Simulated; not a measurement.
The numbers below are computed, except where a source is named.
Bk46+, 51 electrons, occupied as [Kr] 4d10 4f5.

Code: a radial shooting solver on a logarithmic mesh with Libxc functionals. Model: scalar-relativistic Kohn-Sham, exchange-only PBE, spin-unpolarised, spherical densities, finite nucleus; Fermi nuclear charge, rms radius 5.82 fm (estimated from 0.836 A^(1/3) + 0.57 fm).

Energy parts (Ry):
| part | energy |
|---|---|
| total | -61417.5414 |
| kinetic | 74372.7900 |
| electron-nucleus | -149310.3147 |
| Hartree | 14384.8765 |
| exchange | -864.8933 |

Orbitals (lengths in bohr, moments of r in powers of bohr; r(max) is where P^2 peaks):
orbital,occ.,eigenvalue (Ry),r(max),<r^4>,<r>
1s,2,-9855.275,0.007360,1.471e-07,0.01260
2s,2,-2001.194,0.04444,0.00001958,0.05284
2p,6,-1658.239,0.03857,0.00001884,0.04998
3s,2,-621.8521,0.1260,0.0006742,0.1359
3p,6,-527.4434,0.1300,0.0008296,0.1410
3d,10,-452.7721,0.1064,0.0006375,0.1285
4s,2,-259.2757,0.2739,0.01129,0.2823
4p,6,-226.5624,0.2924,0.01500,0.3013
4d,10,-197.3218,0.2905,0.01644,0.3038
4f,5,-169.7046,0.2415,0.01309,0.2826

The highest occupied level is 4f at -2308.9 eV. Summed over all electrons, <r^2> = 2.705 bohr^2, which gives a Langevin (diamagnetic) susceptibility term of -2.14 x 10^-6 cm^3/mol. The electron density at the nucleus is 1.053e+07 e/bohr^3 (large components only). The density falls to 0.001 e/bohr^3 at r = 0.90 bohr. For comparison, the ionisation energy in NIST's Atomic Spectra Database is 2320 eV (theoretical). In exact Kohn-Sham theory the highest level is minus the ionisation energy, but local and semilocal functionals leave it too shallow, through self-interaction and a potential that decays too fast; potentials with the right tail come closer.

Beside tabulated values, note that spin-unpolarised runs miss the spin-polarisation part of the exchange energy of open shells, and scalar-relativistic runs lack spin-orbit coupling.

Timing: the calculation behind this took 0.1 s of wall time on one thread (processor not recorded).
